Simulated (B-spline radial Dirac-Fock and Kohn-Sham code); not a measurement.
# Internal conversion coefficients of Lv at 2000 keV

Z = 116 (livermorium), transition energy 2000 keV. Calculated with a B-spline atomic structure program, using a Dirac-Hartree-Slater potential of the neutral atom with a Latter tail (no hole, which puts coefficients of high multipoles low close above an edge), finite nucleus with surface currents. Subshells that would emit electrons below 1 keV are left out, and so is internal pair formation.

```
subshell  electron energy (keV)        E5        M1        M2        M3        M5
       K                1788.29    0.0450    0.0322    0.0722    0.0961     0.153
      L1                1956.07    0.0159   0.00721    0.0178    0.0265    0.0543
      L2                1956.94    0.0164   0.00190   0.00484   0.00859    0.0238
      L3                1970.38  0.000448  1.20e-05  6.32e-05  0.000342   0.00332
      M1                1988.08   0.00434   0.00179   0.00451   0.00685    0.0148
      M2                1988.56   0.00486  0.000531   0.00137   0.00248   0.00708
      M3                1991.84  0.000150  3.67e-06  2.02e-05  0.000114   0.00115
      M4                1992.64  9.93e-06  3.11e-08  3.56e-07  2.65e-06  3.46e-05
      M5                1993.18  7.99e-07  5.91e-08  8.24e-08  1.39e-07  3.67e-06
   total                           0.0911    0.0446     0.103     0.145     0.267
```

Question: For a pure M5 transition, what fraction of decays emits a photon?

Answer: 1/(1 + α) = 0.789 with the total α = 0.267; the total includes the outer subshells that are not listed, and pair formation is not counted.
